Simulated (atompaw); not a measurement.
## phosphorus (P): PAW (atompaw) pseudisation with LDA (PW92), non-relativistic reference atom.

```
Element                 : P (Z = 15)
Generator               : atompaw 4.2.0.5
Type                    : PAW
Functional              : LDA (PW92)
Relativity              : non-relativistic
Frozen core             : [Ne]
Valence charge          : 5
Reference configuration : 3s2 3p2.5 (charge +0.5)
Partial waves           : 3s (bound): rc 1.75 bohr; 3s channel at -1 Ry: rc 1.75 bohr; 3p (bound): rc 1.30 bohr; 3p channel at -0.15 Ry: rc 1.30 bohr; 3d channel at -0.15 Ry: rc 1.60 bohr
Local potential         : ultrasoft scheme with l = 3 at 0.5 Ry, radius 1.70 bohr
Core correction         : smooth core density matched at 1.15 bohr
Augmentation charge     : besselshape compensation charge, radius 1.60 bohr; PAW radius 1.75 bohr; waves and projectors: custom polynom gramschmidtortho
```

All-electron outer shells of the reference configuration (LDA (PW92), non-relativistic, ld1.x):

```
shell  level (eV)  outermost node (bohr)  outermost maximum (bohr)
   3s      -18.39                   0.66                      1.56
   3p       -9.76                   0.64                      1.79
```

Results:

- Cutoffs needed: 30 Ry and 45 Ry (the cutoffs (Ry, on a coarse ladder) from which the occupation-weighted sum of valence levels, in a spherical-Bessel basis at the reference potential, stays within 10 and 1 mRy of its value at 400 Ry)
- Ghost test: no extra level below or beside the all-electron valence levels (s, p, d, f tested) (spherical-Bessel basis up to 400 Ry, 20 bohr box)
- Lowest eigenvalue of the overlap operator: 0.24 (s channel)
- Overlap eigenvalues printed by atompaw (projector basis): 0.0974, 0.315, 1.41, 7.22, 29
- Share of each valence orbital outside the PAW sphere: 3s 51 %, 3p 66 %

Generation and tests took about 0.36 s on one core of a shared server CPU.
